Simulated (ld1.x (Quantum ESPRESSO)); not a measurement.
# C: excitation energies, all-electron against PAW

ld1.x (Quantum ESPRESSO) 7.5 input, shortened:

```
&input
   title='C', zed=6., rel=0, dft='PW91', iswitch=3,
   config='[He] 2s2 2p1'
 /
 &inputp
   pseudotype=3, lpaw=.true., tm=.true., lloc=-1, rcloc=1.85,
   nlcc=.true., rcore=0.95,
   which_augfun='PSQ', rmatch_augfun=0.85
 /
4
2S  1  0   2.00   0.00  1.05  1.25  0.0
2S  1  0   0.00   1.25  1.05  1.25  0.0
2P  2  1   1.00   0.00  2.30  2.85  0.0
2P  2  1   0.00  -0.85  2.30  2.85  0.0
 &test
   configts(1)='2s2 2p1'
 /
```

Energies are relative to the spin-unpolarised reference configuration 2s2 2p1; without spin polarisation the order of configurations can differ from experiment. Not all tests gave a result: 4 of 7 tests not solved or not reliable. Left out of the table: 2s2 2p2 (solver errors, printed error -103 eV); 2s1 2p3 (solver errors, printed error -105 eV); 2s2 2p2.3 (solver errors, printed error -118 eV); 2s0 2p4 (solver errors, printed error -106 eV).

```tsv
valence configuration	charge	ΔE all-electron (eV)	error AE − PS (meV)
2s2 2p0	+2	24.236	+1.3
2s1 2p0	+3	72.471	-6.1
2s2 2p1.5	+0.5	-6.936	-5.9
```

Run time: the calculation behind this took 1.2 s of wall time on one thread (processor not recorded).
